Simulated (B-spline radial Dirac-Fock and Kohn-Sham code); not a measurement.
Scattering functions of In¹⁹⁺

System: the In¹⁹⁺ ion, configuration [Ar] 3d10 4s2.

Input of the calculation (task.json; shells as n, l, electrons):

```json
{"items": [{
  "Z": 49,
  "q": 19,
  "cfg": [[1, 0, 2], [2, 0, 2], [2, 1, 6], [3, 0, 2], [3, 1, 6], [3, 2, 10], [4, 0, 2]],
  "A": 115,
  "rrms": 4.6156,
  "do": ["scatter"],
  "s": [0.0, 0.09, 0.11, 0.13, 0.15, 0.18, 0.22, 0.26, 0.31, 0.37, 0.44, 0.52, 0.62, 0.74, 0.88, 1.04, 1.24, 1.47, 1.75, 2.08, 2.48, 2.95, 3.5],
  "pz": [0, 0.1, 0.14, 0.21, 0.3, 0.43, 0.62, 0.89, 1.3, 1.8, 2.6, 3.8, 5.5, 7.9, 11.0, 16.0, 23.0, 34.0, 49.0, 70.0, 100.0],
  "hv_scatter": [1000, 2000, 5000, 20000, 30000, 200000, 500000, 1000000]
}]}
```

Launch: `python xray_run.py task.json out`

These are calculated numbers from a radial atomic solver; the model is relativistic Hartree-Fock (Dirac-Fock) wave functions, averaged over the configuration. f₀ is the Fourier transform of the spherical electron density, S the Waller-Hartree incoherent function, and s = sin θ/λ. The electron scattering factor follows from the Mott-Bethe formula f_e = 0.023934 Å⁻¹·(Z − f₀)/s².

| s (Å⁻¹) | f₀ | S | f_e (Å) |
| --- | --- | --- | --- |
| 0 | 30.000 | 0.000 | – |
| 0.09 | 29.785 | 0.258 | 56.776 |
| 0.11 | 29.680 | 0.381 | 38.215 |
| 0.13 | 29.555 | 0.526 | 27.538 |
| 0.15 | 29.411 | 0.690 | 20.837 |
| 0.18 | 29.160 | 0.970 | 14.656 |
| 0.22 | 28.763 | 1.396 | 10.007 |
| 0.26 | 28.302 | 1.866 | 7.328 |
| 0.31 | 27.645 | 2.496 | 5.318 |
| 0.37 | 26.761 | 3.280 | 3.888 |
| 0.44 | 25.627 | 4.200 | 2.890 |
| 0.52 | 24.245 | 5.231 | 2.191 |
| 0.62 | 22.462 | 6.488 | 1.652 |
| 0.74 | 20.340 | 7.971 | 1.253 |
| 0.88 | 17.991 | 9.675 | 0.958 |
| 1.04 | 15.548 | 11.529 | 0.740 |
| 1.24 | 12.909 | 13.612 | 0.562 |
| 1.47 | 10.469 | 15.677 | 0.427 |
| 1.75 | 8.318 | 17.803 | 0.318 |
| 2.08 | 6.725 | 19.845 | 0.234 |
| 2.48 | 5.637 | 21.764 | 0.169 |
| 2.95 | 4.848 | 23.451 | 0.121 |
| 3.5 | 4.082 | 24.913 | 0.088 |

f₀ starts at the number of electrons, 30, and has fallen to half at s ≈ 1.08 Å⁻¹. The sum of ⟨r²⟩ over the electrons is 3.626 bohr². For an ion f_e diverges as s goes to zero, because of the net charge.
